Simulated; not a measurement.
ClFH5NSi2 (`F[SiH2]N[SiH2]Cl`). The species carries charge 0 and has multiplicity 1.

```xyz
10

F     1.919   -1.071   -1.321
Si    0.987    0.221   -1.198
N    -0.492   -0.114   -0.402
Si   -0.850    0.018    1.271
Cl   -0.650   -1.768    2.274
H     1.722    1.218   -0.392
H     0.709    0.660   -2.583
H    -1.201   -0.567   -0.964
H    -2.257    0.433    1.453
H     0.113    0.971    1.862
```

(1) What are the harmonic wavenumbers in cm⁻¹ at PBE0-D4/def2-TZVP (finite differences of forces, unscaled)? (Estimate.)

(2) Is this a minimum?

(3) Give the ideal-gas thermochemistry at 298.15 K and 1 bar (rigid rotor, harmonic oscillator; point group C1, symmetry number 1).

(4) And at 400, 500, 600, 800 and 1000 K?

## Answers

(1) The program gave: 37, 49, 195, 212, 295, 452, 540, 572, 617, 730, 774, 840, 874, 885, 932, 946, 960, 978, 1214, 2255, 2259, 2268, 2277, 3592.

(2) Yes, all 24 modes are real.

(3) Zero-point energy 148.0 kJ/mol; H(298) − E = 170.0 kJ/mol; entropy 371.2 J/(mol·K), of which translation 169.5, rotation 119.3, vibration 82.4; G(298) − E = 59.3 kJ/mol. Modes under 100 cm⁻¹ are hindered rotations or soft bends, so the harmonic entropy is rough.

(4) 
| T (K) | H − E (kJ/mol) | S (J/mol/K) | G − E (kJ/mol) |
| --- | --- | --- | --- |
| 400 | 182.7 | 407.6 | 19.6 |
| 500 | 197.0 | 439.6 | -22.8 |
| 600 | 212.8 | 468.4 | -68.2 |
| 800 | 247.6 | 518.2 | -167.0 |
| 1000 | 285.3 | 560.2 | -274.9 |

Wall times of runs on this molecule (10 atoms): PBE0-D4/def2-TZVP relaxation, 33 s; PBE0-D4/def2-TZVP vibrational analysis, 1.9 min. They ran on 4 threads (processor not recorded). The program was a development build.
